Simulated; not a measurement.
Abridged output of a molecular run:

```
Functional definition: HF
1737 factors; integrals over basis functions are off by at most 1.1e-3 eV
mean field evaluation 1: about -19008.3532 eV, gradient 4.0e1 eV
mean field evaluation 2: about -19008.8168 eV, gradient 4.1e1 eV
mean field evaluation 4: about -19013.0100 eV, gradient 5.5e0 eV
mean field evaluation 8: about -19013.1062 eV, gradient 3.7e-1 eV
mean field evaluation 16: about -19013.1075 eV, gradient 2.1e-6 eV
mean field -19013.10747013 eV, -698.7188119800 hartree, gradient 2.1e-6 eV, S^2 0.000000; 0 other end points of the search recorded, 0 dependent functions left out
8 core orbitals not correlated: weight in the atoms' cores, before any rotation towards them, 1.000 or more for the frozen orbitals, at most 0.000 for the correlated occupied ones
reference -19013.10747013 eV, -698.7188119800 hartree; 23, 23 occupied and 258, 258 virtual orbitals, 1737 factors
second order -39.90495317 eV of doubles, -0.00000000 eV of singles
cycle   1  -39.08678400 eV  change    8.2e-1 eV  update   1.4e-1
cycle   2  -40.00028299 eV  change   -9.1e-1 eV  update   4.2e-2
cycle   3  -40.21647440 eV  change   -2.2e-1 eV  update   2.7e-2
cycle   4  -40.17931626 eV  change    3.7e-2 eV  update   9.4e-3
cycle   5  -40.16789852 eV  change    1.1e-2 eV  update   5.4e-3
cycle   6  -40.17334219 eV  change   -5.4e-3 eV  update   2.1e-3
cycle   7  -40.17325545 eV  change    8.7e-5 eV  update   9.4e-4
cycle   8  -40.17255653 eV  change    7.0e-4 eV  update   3.9e-4
cycle   9  -40.17276897 eV  change   -2.1e-4 eV  update   2.1e-4
cycle  10  -40.17291933 eV  change   -1.5e-4 eV  update   7.5e-5
cycle  11  -40.17278677 eV  change    1.3e-4 eV  update   3.4e-5
cycle  12  -40.17284862 eV  change   -6.2e-5 eV  update   1.7e-5
cycle  13  -40.17284837 eV  change    2.5e-7 eV  update   7.7e-6
perturbative correction -1.47564974 eV, -0.0542291276 hartree
Total energy: -19054.75596823 eV, -700.2493660550 hartree
```

Its atoms:

Cartesian coordinates in Å:
```
C -1.080 -0.115 -1.155
N -0.214 -0.220 -0.011
C -0.957 -0.352 1.214
Cd 1.613 0.603 -0.024
S 3.795 1.409 -0.057
H -0.508 -0.054 -2.085
H -1.753 0.759 -1.121
H -1.724 -1.006 -1.231
H -1.599 -1.247 1.179
H -1.621 0.504 1.423
H -0.292 -0.470 2.074
H 4.341 0.190 -0.207
```

Which basis set was used?
A. def2-SVP
B. def2-QZVPP
C. def2-SVPD
D. def2-TZVPP

D. It gives 289 functions.

Write the keys of the input that set method, charge and spin (a neutral closed shell needs none for the last two).


```yaml
correlation: {method: ccsd_t}
```

Wall-clock time of a run on this molecule (12 atoms): CCSD(T)/def2-TZVPP single point, 10 s. It ran on one NVIDIA H100 GPU, with 2 threads of AMD EPYC 7R13. The host and GPU were shared with other jobs. The program was a development build.
